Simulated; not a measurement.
Results of a calculation; reference values are marked as such.
All-electron atom: the astatine ion At4+ in [Xe] 4f14 5d9 6s2 6p1 6d1 (not the ground configuration). Level of theory: scalar-relativistic Kohn-Sham, exchange-only B88, spin-unpolarised, spherical densities, finite nucleus; Fermi nuclear charge, rms radius 5.5391 fm (a radial shooting solver on a logarithmic mesh with Libxc functionals).

Unscreened Slater integrals over Kohn-Sham orbitals (cm^-1).

| integral | value |
|---|---|
| F0(6d,6d) | 68888 |
| F2(6d,6d) | 37726 |
| F4(6d,6d) | 25803 |
| F0(6d,6p) | 77567 |
| F2(6d,6p) | 38415 |
| G1(6d,6p) | 40982 |
| G3(6d,6p) | 26298 |
| F0(6d,6s) | 80891 |
| G2(6d,6s) | 20823 |
| F0(6d,5d) | 86687 |
| F2(6d,5d) | 21785 |
| F4(6d,5d) | 9918.6 |
| G0(6d,5d) | 4572.2 |
| G2(6d,5d) | 6016.3 |
| G4(6d,5d) | 5107.8 |
| F0(6p,6p) | 93484 |
| F2(6p,6p) | 51594 |
| F0(6p,6s) | 100890 |
| G1(6p,6s) | 64236 |
| F0(6p,5d) | 112860 |
| F2(6p,5d) | 39248 |
| G1(6p,5d) | 13533 |
| G3(6p,5d) | 12438 |
| F0(6s,6s) | 111500 |
| F0(6s,5d) | 130400 |
| G2(6s,5d) | 25567 |
| F0(5d,5d) | 181190 |
| F2(5d,5d) | 96037 |
| F4(5d,5d) | 64914 |

Derived for the open shells (J is the average intra-shell exchange parameter used in DFT+U). 5d: Racah B = F2/49 - 5 F4/441 = 1224 cm^-1, C = 35 F4/441 = 5152 cm^-1, C/B = 4.21, F4/F2 = 0.676, J = (F2 + F4)/14 = 11500 cm^-1. 6p: J = F2/5 = 10320 cm^-1. 6d: Racah B = F2/49 - 5 F4/441 = 477.4 cm^-1, C = 35 F4/441 = 2048 cm^-1, C/B = 4.29, F4/F2 = 0.684, J = (F2 + F4)/14 = 4538 cm^-1.

Timing: the calculation behind this needed 0.15 s (wall time) on one thread (processor not recorded).
